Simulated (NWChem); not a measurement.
```json
[
 {"": "A", "SMILES": "SBS", "formula": "BH3S2", "geometry optimised at": "B3LYP/6-31G* (spherical d)"},
 {"": "B", "SMILES": "F[SiH]1OCO1", "formula": "CH3FO2Si", "geometry optimised at": "B3LYP/6-31G* (spherical d)"},
 {"": "C", "SMILES": "[SiH2](OC#N)C#C", "formula": "C3H3NOSi", "geometry optimised at": "PBE0/def2-SVP"},
 {"": "D", "SMILES": "OCC[SiH2]F", "formula": "C2H7FOSi", "geometry optimised at": "PBE0/def2-SVP"}
]
```

Task: Rank by dipole moment, lowest first, as NWChem gives it at B97-2/6-31G*. Flexible species stand in one conformer each, which need not be the lowest.

Result: B (1.12 D), A (1.90 D), D (2.51 D), C (4.96 D)
